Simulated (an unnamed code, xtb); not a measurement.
One start relaxed at several levels (xtb for GFN2-xTB, else the unnamed code in def2-TZVP with def2 ECPs; the unnamed code runs restricted): [ReF6]+ (intended: SMILES [F][Re+]([F])([F])([F])([F])[F]), all coordinates scaled by 0.88.

```xyz
7

Re     0.0005     0.0005    -0.0008
F     -0.0462    -0.1250    -1.5205
F      0.0439     0.1257     1.5192
F     -0.8867    -1.2343     0.1283
F      1.2391    -0.8896     0.0348
F     -1.2394     0.8884    -0.0337
F      0.8888     1.2344    -0.1273
```
Charge +1, spin multiplicity 1.

Bonds are judged by distance (1.2 times the sum of covalent radii, 1.32 for bridging hydrogen, 1.5 where pieces are held stiffly; atoms across a flat four-ring of two O, N, S or halogen bridges, and doubly bridged s-block atoms, are not joined).

| level | first stationary point | lowering from it (kcal/mol) | final structure | point group | F–Re bonds (Å) | lowest mode (cm⁻¹) | rough cost (core-s, shared machine) |
|---|---|---|---|---|---|---|---|
| GFN2-xTB | minimum | 0.0 | same bonds | Oh | 1.734 | 210 | - |
| PBE-D3(BJ) | minimum | 0.0 | same bonds | Oh | 1.814 | 148 | 300 |

Spin–orbit coupling is left out, which matters for heavy atoms.
